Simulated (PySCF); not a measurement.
Sn (SMILES [Sn]), triplet (core potentials on Sn).

PySCF was given this input:
```python
from pyscf import gto, scf

mol = gto.M(
    atom='''
Sn    0.000000    0.000000    0.000000
''',
    basis='def2-tzvpp',
    ecp={'Sn': 'def2-tzvpp'},
    charge=0,
    spin=2,
    verbose=4,
)

mf = scf.UHF(mol)
mf = mf.density_fit(auxbasis='def2-universal-jkfit')
mf.kernel()
```

Task: Predict the total energy from DF-HF/def2-TZVPP.

Result: -213.3399 Eh

Task: What number of basis functions does DF-HF/def2-TZVPP give?

Result: 50

Task: Predict the <S^2> from DF-HF/def2-TZVPP.

Result: 2.012

Task: Give the HOMO energy at the level DF-HF/def2-TZVPP.

Result: -7.26 eV

These values belong to the state on which the SCF converged, which isn't shown to be the lowest.
